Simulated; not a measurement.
The gradient vanishes at this geometry of WH3F3.

```xyz
7

W     -0.0629    -0.0458    -0.0260
H     -0.0896    -0.0649     1.6720
H      1.4918     0.0027    -0.7025
H      0.4646     1.4185    -0.7003
F     -1.3575     1.2864     0.4370
F     -1.2509    -0.9089    -1.1180
F      0.8045    -1.6882     0.4378
```
Charge 0, spin multiplicity 1.

Is this stationary point a minimum or a saddle point for PBE/def2-TZVP with def2 ECPs, restricted as run? Give the evidence from the Hessian.

First-order saddle, 283i cm⁻¹. Harmonic wavenumbers (cm⁻¹): 283i, 171, 233, 286, 506, 604, 608, 696, 844, 869, 974, 1215, 1966, 2004, 2011. The lowest imaginary mode moves mainly H4, H3. Stepping along it and relaxing lowers the energy by 17.5 kcal/mol: the bonds are kept, in a shape that is six-coordinate with largest angles of 165° and 163°, trans F/F, F/H (that point against this one: F–W 1.84/1.93 against 1.83/1.91 Å; sorted bond angles differing by up to 51°), and the point group is then Cs (minimum). Spin–orbit coupling is left out, which matters for heavy atoms.
